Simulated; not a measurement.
The structure below was handed to an optimiser as a first guess. [SiBr3]−, start shape: T-shaped.

```xyz
4

Si    -0.5834     0.0000     0.0000
Br    -0.5834     0.0000     2.3334
Br    -0.5834     0.0000    -2.3334
Br     1.7501     0.0000     0.0000
```
Charge -1, spin multiplicity 1.

Task: Where does a relaxation with PBE0/def2-TZVPD, restricted take it?

Result: After 6 energy evaluations the energy has fallen by 10.8 kcal/mol and the intended bonds are there, in a shape that is T-shaped. The end point (C2v): first-order saddle, 132i cm⁻¹. The lowest imaginary mode moves mainly Si1. The symmetry of the start probably held the run here.
Displaced along the imaginary mode, the structure relaxes by a further 25.5 kcal/mol and now the bonds are those of the previous point, in a shape that is pyramidal, angles summing to 296° (now against before: Br–Si 2.38 against 2.31/2.59 Å; sorted bond angles differing by up to 75°). The end point (C3v): minimum.

Final geometry:
```xyz
4

Si    -0.1283    -0.8877     0.0000
Br    -0.9879     0.4073     1.8052
Br    -0.9879     0.4073    -1.8052
Br     2.1041    -0.0565     0.0000
```

Bonds are judged by distance (1.2 times the sum of covalent radii, 1.32 for bridging hydrogen, 1.5 where pieces are held stiffly; atoms across a flat four-ring of two O, N, S or halogen bridges, and doubly bridged s-block atoms, are not joined).
